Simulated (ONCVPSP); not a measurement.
# polonium (Po): variants of one ONCV potential

Base potential:

| Item | Value |
| --- | --- |
| Element | Po |
| Generator | ONCVPSP 4.0.1 |
| Type | optimised norm-conserving Vanderbilt (ONCV) |
| Functional | PBEsol |
| Relativity | fully relativistic |
| Frozen core | [Kr] 4d10 4f14 |
| Valence charge | 24 |
| Reference configuration | 5s2 5p6 5d10 6s2 6p4 |
| Partial waves | 5s+6s: rc 1.55 bohr, ncon 4, nbas 7, qcut 6.8 1/bohr, 3 projectors, debl 1.1 Ha; 5p+6p: rc 1.55 bohr, ncon 4, nbas 7, qcut 8.8 1/bohr, 2 projectors; 5d: rc 1.75 bohr, ncon 3, nbas 8, qcut 7 1/bohr, 2 projectors, debl 3.1 Ha; f scattering state at 0.07 Ha: rc 1.35 bohr, ncon 3, nbas 7, qcut 8 1/bohr, 3 projectors, debl 1.8 Ha |
| Local potential | polynomial inside 1.20 bohr (lpopt 5, dvloc0 3 Ha) |
| Core correction | none |

Open shells are filled in proportion to 2j + 1.

Cutoffs, loose and tight: the cutoffs (Ha) at which the residual kinetic energy of the hardest occupied pseudo-wave falls to 1 and 0.1 mHa per electron. They do not see the model core or the augmentation charge, which bear on the density cutoff. Test errors are all-electron minus pseudo excitation energies from the reference, over the configurations 5s2 5p6 5d10 6s2 6p3; 5s2 5p6 5d10 6s2 6p2; 5s2 5p6 5d10 6s2 6p1; 5s1 5p6 5d10 6s2 6p4. A dash means not determined; rows that change the core or the reference have their own tests.

2 further variants are left out, since the program set their typed debl aside.

A true bound ghost makes a file unfit for plane-wave use even where its test errors are small: the radial tests pick states by their node count and pass the ghost by.

```
      change    outcome  cutoff, loose  cutoff, tight   bound ghosts  GHOST(+) flags above zero  largest test error (meV)
        base  generated          25 Ha          61 Ha  s, f7/2, f5/2              s, d3/2, f5/2                      -871
 s: debl 0.7  generated          25 Ha          61 Ha  s, f7/2, f5/2              s, d3/2, f5/2                      -873
s: debl 1.35  generated          25 Ha          61 Ha     f7/2, f5/2              s, d3/2, f5/2                      -871
s: debl 2.65  generated          25 Ha          61 Ha     f7/2, f5/2              s, d3/2, f5/2                      -871
 s: debl 4.7  generated          25 Ha          61 Ha     f7/2, f5/2              s, d3/2, f5/2                      -868
```

Reading the sweep of the debl of the s channel (base included, trends over the rows without a ghost): Bound ghosts are found at 0.7, 1.1, 1.35, 2.65, 4.7 Ha. Every judged row has one, so this setting neither creates nor removes them.

Run times: 5 timed runs behind this took 9.6 to 9.9 s of wall time each (median 9.8 s), on one thread (processor not recorded).
